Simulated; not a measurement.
Reactions of `[SiH3]N[SiH2][SeH]`.

Gas-phase electronic energies from the program, PBE0-D4/def2-TZVP geometries. CCSD(T)/CBS is the MP2 limit (def2-TZVPP, def2-QZVPP) plus CCSD(T) − MP2 in def2-TZVPP, frozen cores. This one scheme is used for every species. For Ge, Se outer-core shells are correlated without core-valence functions, which leaves a few kJ/mol of doubt a bond. Scalar relativity is left out up to krypton. One conformer a species, not always the lowest.

(1) Order these by ΔE at CCSD(T)/CBS, lowest first. (An estimate is asked.)
A. `[SiH3]N[SiH2][SeH]` + `[SH][GeH3]` → `[SiH3][S][GeH3]` + `N[SiH2][SeH]`
B. `[SiH3]N[SiH2][SeH]` + `[CH3][GeH3]` → `[CH3][GeH2][SeH]` + `[SiH3]N[SiH3]`
C. `[SiH3]N[SiH2][SeH]` + `F[SiH2][AlH][Cl]` → `Cl[SiH2][SeH]` + `F[SiH2][AlH][NH][SiH3]`
D. `[SiH3]N[SiH2][SeH]` + `C=C` → `C=C[SiH2]N[SiH3]` + H₂Se
E. `[SiH3]N[SiH2][SeH]` + `OB(F)F` → `FB(F)O[SiH3]` + `N[SiH2][SeH]`
F. `[SiH3]N[SiH2][SeH]` + `N[SiH](Cl)Cl` → `[SiH3]N[SiH](Cl)Cl` + `N[SiH2][SeH]`

Largest T1 diagnostic: 0.012, for `F[SiH2][AlH][NH][SiH3]`.

Results:

(1) E (-32.0 kJ/mol), A (-9.1 kJ/mol), F (+0.2 kJ/mol), B (+11.2 kJ/mol), C (+32.6 kJ/mol), D (+66.0 kJ/mol).

Wall-clock times of runs on species here (3 to 14 atoms): PBE0-D4/def2-TZVPP single point (17 runs), 0.5 to 4.6 s each; PBE0-D4/def2-TZVP vibrational analysis (15 runs), 4.5 s to 3.1 min each. They ran on 2 to 4 threads of various AMD EPYC, Arm Neoverse and Intel Xeon processors (where recorded). Some hosts were shared with other jobs. The program was a development build.
